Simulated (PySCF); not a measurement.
# Gd(HCOO)3 at several levels of theory

Computed with PySCF 2.14.0 (density fitting, no spin-orbit coupling) at the geometry relaxed with PBE0:

```xyz
13
Gd(HCOO)3 (singlet in the valence; each metal's 4f electrons, 7 of them, lie in its core potential, out of spins and levels)
Gd    0.0000    0.0000    0.0000
O     2.0826   -0.1811    1.0837
O     2.0826    0.1811   -1.0837
C     2.7001    0.0000    0.0000
H     3.8102    0.0000    0.0000
O    -0.8845    1.8942    1.0837
O    -1.1982    1.7131   -1.0837
C    -1.3500    2.3383    0.0000
H    -1.9051    3.2997    0.0000
O    -1.1982   -1.7131    1.0837
O    -0.8845   -1.8942   -1.0837
C    -1.3500   -2.3383    0.0000
H    -1.9051   -3.2997    0.0000
```

| level | basis | state | HOMO (eV) | gap (eV) | charge on Gd1 (e) | population of f-type functions on Gd1 (polarisation alone where 4f lies in the core) | dipole about the centre of mass (D) | largest force component (eV/Å) |
| --- | --- | --- | --- | --- | --- | --- | --- | --- |
| PBE0 | Gd lcecp-1-SVP with ECP53, O def2-SVP, C def2-SVP, H def2-SVP | singlet | -8.96 | 8.07 | 1.23 | 0.07 | 0.00 | 0.01 |
| M06-L | the same | singlet | -7.58 | 5.96 | 1.41 | 0.06 | 0.00 | 0.27 |
| PBE0 | Gd lcecp-1-TZVP with ECP53, O def2-TZVP, C def2-TZVP, H def2-TZVP | singlet | -8.94 | 8.05 | 1.57 | 0.09 | 0.00 | 0.32 |
| PBE0 | Gd def2-SVP with ECP28, O def2-SVP, C def2-SVP, H def2-SVP | octet | -8.77 | 3.88 | 1.18 | 7.05 | 0.00 | 0.51 |

In the lcecp rows the 4f levels are missing from HOMO and gap, and the state counts the valence alone.

HOMO and gap are taken over both spins. Charges are Mulliken's, which hang on the basis. The relaxation used the grid (50, 194), these runs (75, 302) or, all-electron (x2c bases, spin-free X2C Hamiltonian), (99, 590).

A further run in the first row's basis gives HOMO (eV) -7.31, gap (eV) 5.32, charge on Gd1 (e) 1.03, population of f-type functions on Gd1 (polarisation alone where 4f lies in the core) 0.07, dipole about the centre of mass (D) 0.00, largest force component (eV/Å) 1.16. Which level was it?
A. B3LYP
B. BP86
C. revPBE

B. The others give HOMO -8.64 eV (B3LYP); -7.14 eV (revPBE).

In the first row's basis the gap widens with exact exchange: 5.3 to 6.0 eV for BP86, revPBE, M06-L (none); 7.5 to 8.1 eV for B3LYP, PBE0 (a fixed share).

An lcecp potential fixes the number of 4f electrons, so in runs with it no electron can move into or out of that shell.

Rows with open f shells in the valence may stand above their lowest state, and their gaps can end on f levels.

Time and hardware: 7 timed runs behind this (inputs of 13 atoms) needed 18 s to 3.8 min of wall time each (median 32 s), on 4 threads of Intel Xeon at 2.7 GHz. The hosts were shared with other jobs.
